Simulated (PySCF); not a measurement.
# SMILES Ic1ccccn1, C5H4IN: coupling constants with relativity

Geometry (Å), atoms numbered from 1 in this order:
```xyz
11

I     2.867   -1.412   -0.388
C     0.906   -0.616   -0.246
C     0.741    0.771   -0.316
C    -0.559    1.259   -0.223
C    -1.615    0.362   -0.066
C    -1.319   -0.997   -0.009
N    -0.076   -1.472   -0.098
H     1.596    1.436   -0.439
H    -0.743    2.335   -0.274
H    -2.647    0.708    0.010
H    -2.115   -1.739    0.115
```

Calculated values (PySCF 2.14 with density-fitted X2C routines): indirect couplings, PBE0/pcJ-1 (dyall-v2z on I), isolated molecule, Gaussian nuclear model, structure from PBE0-D3(BJ)/def2-SVP.

Non-relativistic values:
```tsv
coupling	atoms	J (Hz)
1J(127I,13C)	I1 – C2	-169.7
2J(127I,13C)	I1 – C3	13.0
2J(127I,15N)	I1 – N7	-23.9
3J(127I,13C)	I1 – C6	3.0
3J(127I,1H)	I1 – H8	-2.3
4J(127I,13C)	I1 – C5	3.4
4J(127I,1H)	I1 – H9	3.3
4J(127I,1H)	I1 – H11	-1.5
5J(127I,1H)	I1 – H10	3.0
```

**Question.** What do scalar relativity and two-component X2C with spin–orbit coupling give?

**Answer.** 
```tsv
coupling	atoms	scalar (Hz)	with spin–orbit (Hz)
1J(127I,13C)	I1 – C2	-267.4	-206.0
2J(127I,13C)	I1 – C3	7.6	9.3
2J(127I,15N)	I1 – N7	-20.6	-24.6
3J(127I,13C)	I1 – C6	-2.8	1.1
3J(127I,1H)	I1 – H8	-4.7	-3.5
4J(127I,13C)	I1 – C5	5.0	4.0
4J(127I,1H)	I1 – H9	2.7	3.5
4J(127I,1H)	I1 – H11	-1.5	-1.8
5J(127I,1H)	I1 – H10	3.5	3.9
```

The largest listed coupling, 1J(127I,13C), ends at 1.21 times its non-relativistic value: scalar relativity adds -97.7 Hz and spin–orbit coupling +61.4 Hz. Couplings to strongly quadrupolar nuclei (127I) are seldom resolved in solution.

Cost: 3 timed runs behind this (PBE0/pcJ-1 I:dyall-v2z indirect spin-spin coupling; inputs of 11 atoms) took 4.3 to 5.9 min of wall time each, on one thread of Arm Neoverse V2. The hosts were shared with other jobs, which can slow a run.
